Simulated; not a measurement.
Valence configurations of Bk I (all share [Rn]). Calculated with a radial shooting solver on a logarithmic mesh with Libxc functionals: scalar-relativistic Kohn-Sham, PBE, spin-polarised, spherical densities, finite nucleus; open shells are filled with parallel spins first (spin-orbit coupling, left out, can overturn this in heavy ions); Fermi nuclear charge, rms radius 5.82 fm (estimated from 0.836 A^(1/3) + 0.57 fm). Energies are relative to 5f9 7s2; eigenvalues in eV for spin up.

[
 {"valence": "5f9 7s2", "E (eV)": "0.000", "moment (Bohr magnetons)": "5", "e(5f)": "-4.721", "e(6d)": "-", "e(7p)": "-", "e(7s)": "-4.049"},
 {"valence": "5f8.5 6d0.5 7s2", "E (eV)": "0.723", "moment (Bohr magnetons)": "6", "e(5f)": "-6.813", "e(6d)": "-1.736", "e(7p)": "-", "e(7s)": "-4.497"},
 {"valence": "5f9.5 7s1.5", "E (eV)": "1.206", "moment (Bohr magnetons)": "5", "e(5f)": "-2.526", "e(6d)": "-", "e(7p)": "-", "e(7s)": "-3.687"},
 {"valence": "5f9 6d0.5 7s1.5", "E (eV)": "1.227", "moment (Bohr magnetons)": "6", "e(5f)": "-4.454", "e(6d)": "-1.163", "e(7p)": "-", "e(7s)": "-4.168"},
 {"valence": "5f9 6d1 7s1", "E (eV)": "2.230", "moment (Bohr magnetons)": "7", "e(5f)": "-4.176", "e(6d)": "-1.180", "e(7p)": "-", "e(7s)": "-4.241"},
 {"valence": "5f8.5 7s1.5 7p1", "E (eV)": "2.574", "moment (Bohr magnetons)": "7", "e(5f)": "-8.839", "e(6d)": "-", "e(7p)": "-2.059", "e(7s)": "-5.798"},
 {"valence": "5f8 7s2 7p1", "E (eV)": "3.451", "moment (Bohr magnetons)": "7", "e(5f)": "-11.600", "e(6d)": "-", "e(7p)": "-2.181", "e(7s)": "-6.228"},
 {"valence": "5f7.5 6d1.5 7s2", "E (eV)": "3.742", "moment (Bohr magnetons)": "8", "e(5f)": "-10.975", "e(6d)": "-2.864", "e(7p)": "-", "e(7s)": "-5.153"},
 {"valence": "5f9.5 7s0.5 7p1", "E (eV)": "3.802", "moment (Bohr magnetons)": "6", "e(5f)": "-4.059", "e(6d)": "-", "e(7p)": "-1.723", "e(7s)": "-4.797"}
]

NIST lists [Rn] 5f9 7s2 as the ground configuration; this level of theory agrees among the configurations tried. The energies are those of spherical high-spin densities, not of single terms. No valid solution was reached for [Rn] 5f10 7s1.

Cost: 10 timed runs behind this (1 unconverged or failed) lasted 0.34 to 3.8 s of wall time each (median 0.35 s), on one thread (processor not recorded).
